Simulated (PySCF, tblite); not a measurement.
Isomers of C4H10F2SSi. All values are computed: GFN2-xTB (tblite) harmonic vibrations without scaling, gas phase. The method is semi-empirical: single wavenumbers can be off by several per cent or more. Modes of hydrogen on silicon and sulfur can be 10 to 20 % off. One conformer each.

Electronic energies: PBE0/pcSseg-1 single points on the GFN2-xTB geometries (PySCF, gas phase).

```
                 SMILES  electronic energy, lowest = 0 (kcal/mol)
  C[SiH2]S[C@H](C)C(F)F                                      57.3
        C[SiH2]SCCC(F)F                                      57.2
        FC(F)CCSC[SiH3]                                      84.5
        CCS[SiH2]CC(F)F                                      59.3
        CCSC[SiH2]C(F)F                                      87.5
CS[C@@](C)([SiH3])C(F)F                                      87.9
     CC(C)(CS)[SiH](F)F                                       0.7
         CCSCC[SiH](F)F                                       0.0
```

**Question.** How do GFN2-xTB zero-point energies change the relative energies?

**Answer.** 
| SMILES | ZPE (kcal/mol) | of it from modes above 1550 cm⁻¹ | electronic (kcal/mol) | with ZPE, lowest = 0 (kcal/mol) | lowest mode (cm⁻¹) | rings |
| --- | --- | --- | --- | --- | --- | --- |
| CCSCC[SiH](F)F | 85.0 | 42.2 | 0.0 | 0.6 | 20 | 0 |
| CC(C)(CS)[SiH](F)F | 83.6 | 41.5 | 0.7 | 0.0 | 30 | 0 |
| C[SiH2]SCCC(F)F | 82.6 | 40.8 | 57.2 | 55.5 | 13 | 0 |
| C[SiH2]S[C@H](C)C(F)F | 82.4 | 41.1 | 57.3 | 55.4 | 24 | 0 |
| CCS[SiH2]CC(F)F | 83.1 | 40.9 | 59.3 | 58.1 | 25 | 0 |
| FC(F)CCSC[SiH3] | 80.9 | 39.6 | 84.5 | 81.0 | 13 | 0 |
| CCSC[SiH2]C(F)F | 81.7 | 40.8 | 87.5 | 84.9 | 18 | 0 |
| CS[C@@](C)([SiH3])C(F)F | 80.5 | 40.0 | 87.9 | 84.1 | 42 | 0 |

The zero-point energies span 4.5 kcal/mol, from `CS[C@@](C)([SiH3])C(F)F` to `CCSCC[SiH](F)F`. With it `CC(C)(CS)[SiH](F)F` becomes the lowest.

**Question.** And how do the electronic energies of GFN2-xTB itself compare?

**Answer.** `CCSCC[SiH](F)F` 3.0; `CC(C)(CS)[SiH](F)F` 0.0; `C[SiH2]SCCC(F)F` 62.2; `C[SiH2]S[C@H](C)C(F)F` 61.9; `CCS[SiH2]CC(F)F` 59.9; `FC(F)CCSC[SiH3]` 81.5; `CCSC[SiH2]C(F)F` 91.0; `CS[C@@](C)([SiH3])C(F)F` 80.2 kcal/mol, lowest = 0. Against the energies above, taken from the same isomer `CCSCC[SiH](F)F`, the largest difference is 10.7 kcal/mol.

Wall-clock times with 18 atoms in the input: PBE0/pcSseg-1 NMR shielding in PySCF (8 runs), 34 to 55 s each. They ran on one thread of various AMD EPYC and Arm Neoverse processors. The hosts were shared with other jobs.
